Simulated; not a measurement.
All-electron atom: neutral oganesson in [Rn] 5f14 6d10 7s2 7p6 (a chosen configuration; the ground configuration is not known).

All-electron calculation, non-relativistic Kohn-Sham, exchange-only B88, spin-polarised, spherical densities, point nucleus; relativity is left out, which matters for an element this heavy. Program: a radial shooting solver on a logarithmic mesh with Libxc functionals.

Energy parts (eV):
| part | energy |
|---|---|
| total | -1260550.31 |
| kinetic | 1260550.31 |
| electron-nucleus | -2982669.85 |
| Hartree | 479141.80 |
| exchange | -17572.57 |

Orbitals (lengths in bohr, moments of r in powers of bohr):
| orbital | occ. | eigenvalue (eV) | <1/r> |
|---|---|---|---|
| 1s | 2 | -168447.3 | 117.4 |
| 2s | 2 | -30755.35 | 28.13 |
| 2p | 6 | -29993.62 | 28.19 |
| 3s | 2 | -8457.500 | 11.32 |
| 3p | 6 | -8064.051 | 11.30 |
| 3d | 10 | -7327.756 | 11.28 |
| 4s | 2 | -2479.406 | 5.379 |
| 4p | 6 | -2282.400 | 5.318 |
| 4d | 10 | -1911.227 | 5.202 |
| 4f | 14 | -1386.748 | 5.038 |
| 5s | 2 | -657.1596 | 2.704 |
| 5p | 6 | -568.1509 | 2.627 |
| 5d | 10 | -404.8757 | 2.466 |
| 5f | 14 | -190.8385 | 2.179 |
| 6s | 2 | -131.2016 | 1.294 |
| 6p | 6 | -98.5507 | 1.211 |
| 6d | 10 | -44.0695 | 1.021 |
| 7s | 2 | -13.8942 | 0.5322 |
| 7p | 6 | -6.3810 | 0.4436 |

The highest occupied level is 7p at -6.381 eV. Virial ratio -V/T = 2.00000. Summed over all electrons, <r^2> = 109.2 bohr^2, which gives a Langevin (diamagnetic) susceptibility term of -86.5 x 10^-6 cm^3/mol. The density falls to 0.001 e/bohr^3 at r = 4.95 bohr. The electron density at the nucleus is 1.196e+06 e/bohr^3.

The run behind this took 0.27 s (wall time) on one thread (processor not recorded).
